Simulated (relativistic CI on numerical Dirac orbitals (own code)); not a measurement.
**Line list: Electric-dipole lines, Mt LIII**

Calculated at this level of theory: Dirac-Coulomb-Breit CI, orbitals from a KLI potential per configuration, model QED, unscaled Slater integrals (own radial code, finite nucleus).

CI space (outside the closed core [Ar] 3d10): 4s2 4p6 4d10 4f11, 4s2 4p6 4d9 4f12, 4s2 4p6 4d10 4f10 5s, 4s2 4p6 4d8 4f13, 4s2 4p6 4d10 4f9 5s2, 4s2 4p5 4d10 4f12, 4s2 4p6 4d10 4f10 5p, 4s2 4p6 4d10 4f9 5s 5p, 4s2 4p6 4d9 4f11 5s, 4s2 4p6 4d10 4f10 5d, 4s2 4p4 4d10 4f13, 4s2 4p6 4d9 4f10 5s2, 4s 4p6 4d10 4f12, 4s2 4p6 4d10 4f9 5p2, 4s2 4p5 4d9 4f13, 4s2 4p6 4d10 4f10 6s, 4p6 4d10 4f13, 4s 4p6 4d9 4f13, 4s 4p5 4d10 4f13, 4s 4p6 4d10 4f11 5s, 4p6 4d10 4f12 5s, 4p6 4d10 4f12 5p, 4p6 4d10 4f11 5s2. Levels of other configurations are missing.

```
λ vac (nm)                            Lower                           Upper   A (s⁻¹)        gf  Branching (%)
    2.1408   4s2 4p6 4d10 4f11 4I°_13/2 [7]  4s2 4p6 4d9 4f12 4H_11/2 [380]  3.62e+12  2.98e+00           48.3
    2.1537  4s2 4p6 4d10 4f11 2K°_15/2 [11]  4s2 4p6 4d9 4f12 2I_13/2 [383]  6.38e+12  6.21e+00           70.9
    2.1668   4s2 4p6 4d10 4f11 4G°_11/2 [9]  4s2 4p6 4d9 4f12 4H_11/2 [380]  2.42e+12  2.04e+00           32.2
    2.4261   4s2 4p6 4d10 4f11 4I°_15/2 [1]  4s2 4p6 4d9 4f12 4H_13/2 [128]  6.76e+12  8.35e+00           95.2
    2.4284   4s2 4p6 4d10 4f11 2H°_11/2 [3]   4s2 4p6 4d9 4f12 4G_9/2 [159]  1.46e+12  1.29e+00           46.5
    2.4364   4s2 4p6 4d10 4f11 2H°_11/2 [3]   4s2 4p6 4d9 4f12 2G_9/2 [153]  4.39e+12  3.90e+00           79.4
    2.4527    4s2 4p6 4d10 4f11 2H°_9/2 [8]   4s2 4p6 4d9 4f12 2G_7/2 [236]  2.72e+12  1.96e+00           50.4
    2.4610   4s2 4p6 4d10 4f11 4I°_13/2 [7]  4s2 4p6 4d9 4f12 4H_11/2 [216]  4.00e+12  4.36e+00           72.5
    2.4614   4s2 4p6 4d10 4f11 4G°_9/2 [13]   4s2 4p6 4d9 4f12 4F_7/2 [242]  3.83e+12  2.78e+00           71.2
    2.4620   4s2 4p6 4d10 4f11 4G°_11/2 [9]   4s2 4p6 4d9 4f12 4F_9/2 [235]  4.16e+12  3.78e+00           69.9
    2.4636    4s2 4p6 4d10 4f11 2G°_9/2 [2]   4s2 4p6 4d9 4f12 2F_7/2 [122]  5.22e+12  3.80e+00           92.5
    2.4669    4s2 4p6 4d10 4f11 2F°_7/2 [6]   4s2 4p6 4d9 4f12 4P_5/2 [180]  3.28e+12  1.79e+00           68.5
    2.4734    4s2 4p6 4d10 4f11 2D°_5/2 [5]   4s2 4p6 4d9 4f12 2P_3/2 [156]  4.17e+12  1.53e+00           73.1
    2.4762  4s2 4p6 4d10 4f11 2K°_15/2 [11]  4s2 4p6 4d9 4f12 2I_13/2 [230]  3.95e+12  5.08e+00           70.9
    2.4990    4s2 4p6 4d10 4f11 2G°_9/2 [2]   4s2 4p6 4d9 4f12 2G_9/2 [120]  3.59e+12  3.36e+00           90.3
    2.5038  4s2 4p6 4d10 4f11 2L°_17/2 [18]  4s2 4p6 4d9 4f12 2K_15/2 [237]  3.14e+12  4.72e+00           73.0
    2.5079    4s2 4p6 4d10 4f11 2F°_7/2 [6]   4s2 4p6 4d9 4f12 2F_7/2 [141]  2.74e+12  2.07e+00           77.0
    2.5369   4s2 4p6 4d10 4f11 2H°_11/2 [3]  4s2 4p6 4d9 4f12 2H_11/2 [106]  3.19e+12  3.69e+00           94.8
    2.5437   4s2 4p6 4d10 4f11 4I°_15/2 [1]   4s2 4p6 4d9 4f12 4I_15/2 [82]  2.62e+12  4.07e+00           97.4
    2.5649  4s2 4p6 4d10 4f11 2I°_13/2 [16]  4s2 4p6 4d9 4f12 2I_13/2 [197]  1.99e+12  2.75e+00           75.2
```

Terms are leading LS components. Brackets give the number of a level in order of energy, since labels repeat. The list gives strong lines, with weight on those to low levels, without lines whose two gauges differ by over a factor of 2.5, among the lowest 400 of 9927 levels, so that lines to higher ones, which can be the strongest, are missing. Levels whose partners in the same complex of configurations lie outside the list can be far off, and so can their lines. Rates are taken at the computed energies, electric ones in the length gauge.

At this charge energies of transitions that change n are usually good to better than 1 %, and those within a shell (Δn = 0) to a few per cent.

LS names give the leading component of a level, which can be under half, so a name can repeat, a term be missing and a line seem to break the LS rules.

The run behind this took 28 s of wall time on one thread (processor not recorded).
